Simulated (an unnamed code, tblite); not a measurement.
Removing an electron: cyclo-(Cl2SiNMe)2 (C₂H₆Cl₄N₂Si₂). The state is a singlet with charge 0. Geometry: PBE-D4/def2-SVP. The unnamed code, gas phase; energy differences of separate SCF runs; the oxidised species was run as a doublet alone.

```xyz
16

Si    0.091    0.982    0.766
Cl    1.787    1.593    1.781
Cl   -1.398    2.320    1.280
N     0.290    0.709   -0.945
C     0.675    1.549   -2.060
Si   -0.077   -0.986   -0.765
Cl   -1.735   -1.648   -1.805
Cl    1.454   -2.294   -1.242
N    -0.329   -0.702    0.937
C    -0.685   -1.543    2.061
H     0.242    2.565   -1.956
H     0.292    1.130   -3.014
H     1.778    1.655   -2.153
H    -1.299   -0.981    2.794
H     0.207   -1.941    2.596
H    -1.293   -2.408    1.725
```

The xTB rows come from tblite. HSE06 is defined as in plane-wave codes, on full-range PBE exchange.

| level | −HOMO (eV) | vertical IE (eV) | −LUMO (eV) | HOMO–LUMO gap (eV) |
| --- | --- | --- | --- | --- |
| GFN1-xTB | 10.28 | 12.75 | 4.75 | 5.53 |
| GFN2-xTB | 10.85 | 13.31 | 6.22 | 4.63 |
| PBE-D4/def2-TZVP | 5.90 | 8.47 | 1.58 | 4.32 |
| PBE0-D4/def2-TZVP | 7.26 | 8.85 | 0.63 | 6.63 |
| HSE06-D4/def2-TZVP | 6.86 | 8.83 | 1.01 | 5.85 |

Relaxing the oxidised species (PBE-D4/def2-SVP) changes its energy by -0.23 eV at PBE-D4/def2-TZVP, so the adiabatic ionisation energy to this nearest minimum is 8.24 eV. At PBE0-D4/def2-TZVP it is 8.59 eV.    Raw xTB energy differences between charge states are shifted by several eV; the methods need an empirical correction for them.

Run times (inputs of 16 atoms), on AMD EPYC 7R13: PBE0-D4/def2-TZVP single point in the unnamed code (2 runs), 2.9 to 7.5 s each on one NVIDIA H100 GPU, with 2 threads. The hosts and some GPUs were shared, and the unnamed code was a development build.
